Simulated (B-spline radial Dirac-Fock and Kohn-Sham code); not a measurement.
## Scattering functions of Bk³⁵⁺

System: the Bk³⁵⁺ ion, [Kr] 4d10 4f14 5s2.

Input of the calculation (task.json; shells as n, l, electrons):

```json
{"items": [{
  "Z": 97,
  "q": 35,
  "cfg": [[1, 0, 2], [2, 0, 2], [2, 1, 6], [3, 0, 2], [3, 1, 6], [3, 2, 10], [4, 0, 2], [4, 1, 6], [4, 2, 10], [4, 3, 14], [5, 0, 2]],
  "A": 247,
  "rrms": 5.8153,
  "do": ["scatter"],
  "s": [0.0, 0.06, 0.07, 0.08, 0.1, 0.12, 0.14, 0.17, 0.21, 0.25, 0.3, 0.37, 0.44, 0.53, 0.64, 0.77, 0.93, 1.12, 1.35, 1.63, 1.96, 2.36, 2.84],
  "pz": [0, 0.1, 0.2, 0.3, 0.4, 0.5, 0.6, 0.8, 1.0, 1.2, 1.4, 1.6, 1.8, 2.0, 2.5, 3.0, 4.0, 5.0, 7.0, 10.0, 15.0, 20.0, 30.0, 40.0, 60.0, 100.0],
  "hv_scatter": [8047.8, 10000, 20000, 30000, 100000, 200000, 500000, 1000000]
}]}
```

Launch: `python xray_run.py task.json out`

Level of theory: relativistic Hartree-Fock (Dirac-Fock) wave functions, averaged over the configuration; a radial finite-basis atomic code. f₀ is the Fourier transform of the spherical electron density, S the Waller-Hartree incoherent function, and s = sin θ/λ. The electron scattering factor follows from the Mott-Bethe formula f_e = 0.023934 Å⁻¹·(Z − f₀)/s².

```csv
s (Å⁻¹),f₀,S,f_e (Å)
0,62.000,0.000,–
0.06,61.876,0.106,233.514
0.07,61.832,0.144,171.779
0.08,61.781,0.188,131.710
0.1,61.658,0.293,84.588
0.12,61.508,0.420,58.991
0.14,61.332,0.568,43.555
0.17,61.019,0.829,29.798
0.21,60.513,1.245,19.802
0.25,59.910,1.732,14.203
0.3,59.027,2.425,10.098
0.37,57.569,3.526,6.894
0.44,55.886,4.735,5.083
0.53,53.450,6.385,3.711
0.64,50.174,8.462,2.736
0.77,46.073,10.914,2.056
0.93,40.993,13.864,1.550
1.12,35.321,17.226,1.177
1.35,29.403,21.007,0.888
1.63,23.838,25.090,0.659
1.96,19.364,29.289,0.484
2.36,16.063,33.804,0.348
2.84,13.677,38.484,0.247
```

f₀ starts at the number of electrons, 62, and has fallen to half at s ≈ 1.29 Å⁻¹. The sum of ⟨r²⟩ over the electrons is 4.667 bohr². For an ion f_e diverges as s goes to zero, because of the net charge.
